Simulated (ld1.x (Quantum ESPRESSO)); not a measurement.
Transferability test, TM potential for No (Z = 102)

No (Z = 102), norm-conserving Troullier–Martins (Kleinman–Bylander form), made with ld1.x (Quantum ESPRESSO) 7.5 (LDA (PZ), fully relativistic). Core [Rn], reference 5f14 6d0 7s2 7p0. Waves: 7s (bound): rc 2.55 bohr; 7p (bound, empty): rc 3.75 bohr; 6d (bound, empty): rc 4.20 bohr; 5f (bound): rc 0.90 bohr. Local part: all-electron potential smoothed inside 2.35 bohr (lloc = -1). Core correction: Bessel-smoothed model core inside 0.40 bohr.

Open shells are filled in proportion to 2j + 1 (rel_dist='average').

Energies are relative to the spin-unpolarised reference configuration 5f14 6d0 7s2 7p0; without spin polarisation the order of configurations can differ from experiment. Not all tests gave a result: 1 of 7 tests not solved or not reliable. Left out of the table: 5f14 6d0 7s0 7p2 (solver errors, printed error -3.3 eV).

**Question.** Give the all-electron excitation energy and the error of the potential for: 5f14 6d0 7s1 7p0; 5f14 6d0 7s0 7p0; 5f13 6d0 7s0 7p0; 5f14 6d0 7s1.5 7p0; 5f12 6d0 7s0 7p0; 5f13 6d1 7s2 7p0.

**Answer.**

```
valence configuration  charge  ΔE all-electron (eV)  error AE − PS (meV)
     5f14 6d0 7s1 7p0      +1                 7.194                  -13
     5f14 6d0 7s0 7p0      +2                20.429                  -98
     5f13 6d0 7s0 7p0      +3                49.031                -1149
   5f14 6d0 7s1.5 7p0    +0.5                 2.874                 -2.3
     5f12 6d0 7s0 7p0      +4                94.053                -4373
     5f13 6d1 7s2 7p0       0                 7.274                 -587
```

Levels in the configuration 5f12 6d0 7s0 7p0:

```csv
level,all-electron (eV),pseudo (eV)
5f j=5/2,-55.210,-59.741
5f j=7/2,-52.613,-57.061
```

These tests converged, but a pseudo level misses the all-electron one widely, so the file describes the atom poorly there or has found another state: 5f13 6d0 7s0 7p0: empty 7s by 5.3 eV (a node warning on the way); 5f12 6d0 7s0 7p0: 5f by 4.5 eV.

Note: ghost states, extra bound levels that the all-electron valence spectrum of the same l lacks: s at -24.8 eV, p3/2 at -5.0 eV. A true bound ghost makes a file unfit for plane-wave use.

Time and hardware: the run behind this took 3.6 s on one thread (processor not recorded).
